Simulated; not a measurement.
HFGe, SMILES `[F][GeH]` (charge 0, multiplicity 1).

Cartesian coordinates (Å):
SMILES: [F][GeH]
```xyz
3

F      1.2787    -0.3408     0.0000
Ge    -0.0906     0.7594     0.0000
H     -1.1881    -0.4186     0.0000
```
Charge 0, multiplicity 1.

### Question
Give the natural occupations of the active orbitals, the CASSCF energy and the corrected energy for the program with all-electron (no frozen orbitals) SC-NEVPT2@CASSCF(2e,2o)/cc-pVTZ // PBE0-D3(BJ)/def2-TZVP.

### Answer

```yaml
natural_occupations: 1.93, 0.07
CASSCF energy: -2175.4884 Ha
corrected_energy: -2175.8943 Ha
```
